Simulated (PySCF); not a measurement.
C2H8AlFO, neutral, multiplicity 1.

```xyz
13

Al     0.2693    -1.2473    -0.1169
H      1.6358    -1.5844     0.6265
H      0.1217    -1.4465    -1.6938
F     -1.1675    -1.4810     0.7566
C      1.3584     1.4631    -0.4890
O      0.2602     0.7217     0.0340
C     -0.9979     1.4031     0.0295
H      1.4779     2.3958     0.0840
H      2.2544     0.8394    -0.3689
H      1.1956     1.6897    -1.5556
H     -1.2877     1.6519    -1.0049
H     -0.9156     2.3194     0.6344
H     -1.7203     0.7082     0.4736
```

Geometry optimised at ωB97X-D3(BJ)/def2-SVP. The structure was generated by enumeration; whether it is a known compound was not checked.

The numbers are results of PBE0/pcSseg-1 run with PySCF, not measurements. Non-relativistic, no solvent.

Computed absolute GIAO shielding of each atom: isotropic value and principal components (ppm):
```csv
atom,σ(iso),σ11,σ22,σ33,span
Al1,441.0,384.6,425.7,512.7,128.1
H2,27.3,24.2,25.5,32.4,8.2
H3,27.4,24.3,25.5,32.3,8.0
F4,369.0,306.2,392.4,408.2,102.0
C5,125.0,92.8,98.8,183.6,90.8
O6,329.3,290.9,335.1,362.0,71.1
C7,123.3,92.0,95.4,182.4,90.3
H8,28.0,24.4,25.4,34.1,9.7
H9,27.2,22.9,25.5,33.0,10.1
H10,28.0,24.5,25.6,33.9,9.4
H11,28.1,24.8,25.4,34.1,9.2
H12,28.0,24.5,25.6,34.0,9.5
H13,26.3,20.8,27.2,30.8,10.0
```
